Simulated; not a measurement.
Program: an electronic-structure code.

Input:

```yaml
crystal:
  lattice:
    - [7.398, 0.0, 0.0]
    - [-3.699, 6.406856, 0.0]
    - [0.0, 0.0, 11.0]
  atoms:
    - { symbol: C, position: [-0.00385929, 0.03526877, 0.08509569] }
    - { symbol: C, position: [0.21189626, 0.13526823, 0.07215828] }
    - { symbol: C, position: [0.00110131, 0.37716432, 0.09235491] }
    - { symbol: C, position: [0.22311446, 0.47803945, 0.08640238] }
    - { symbol: C, position: [-0.00341659, 0.71989401, 0.08442966] }
    - { symbol: C, position: [0.23119082, 0.81807513, 0.10119081] }
    - { symbol: C, position: [0.34591795, 0.04041498, 0.08390972] }
    - { symbol: C, position: [0.56719006, 0.15141239, 0.07730443] }
    - { symbol: C, position: [0.3296467, 0.36251629, 0.09376298] }
    - { symbol: C, position: [0.56253874, 0.48958798, 0.07357944] }
    - { symbol: C, position: [0.34502066, 0.71423155, 0.09526878] }
    - { symbol: C, position: [0.56376567, 0.80804107, 0.10913999] }
    - { symbol: C, position: [0.67571426, 0.04175115, 0.10098155] }
    - { symbol: C, position: [0.88247028, 0.14903716, 0.09818393] }
    - { symbol: C, position: [0.67262743, 0.3824809, 0.08092813] }
    - { symbol: C, position: [0.89767437, 0.49497627, 0.08808432] }
    - { symbol: C, position: [0.65926979, 0.70314868, 0.09736468] }
    - { symbol: C, position: [0.88116323, 0.8139307, 0.09484076] }
    - { symbol: B, position: [0.21792779, 0.19046989, 0.22942912], spin: 1.0 }
magnetization:
  spin_polarized: true
basis:
  ecutwfc: 420.0
kpoints:
  mp_grid: { grid: [2, 2, 1] }
hamiltonian:
  xc: pbe
scf:
  occupations: { method: fermi_dirac, width: 0.02 }
  lower_state_search: "off"
  max_iter: 70
md:
  timestep: 1
  n_steps: 25
  ensemble: nvt_langevin
  initial_velocities: maxwell_boltzmann
  seed: 801207
  friction: 0.005
```

Command:

```bash
$ dft run input.yaml --threads 1 --pin off --max-ram 3072MiB --backend cpu --events-out ev --progress --plain --runs-dir out
```

Q: What happens when this is run?

A: The program refused the input.

```
Error: invalid value for `md.temperature`: is required — the nvt_* ensembles, npt_langevin and the maxwell_boltzmann velocity draw need a target temperature in K
```

Timing: the PBE dynamics run behind this (19 atoms in its input) lasted 0.03 s of wall time on one thread of Intel Xeon Platinum 8259CL (Skylake/Cascade Lake), with a peak memory of 0.052 GiB. The host was shared with other jobs. The program was a development build.
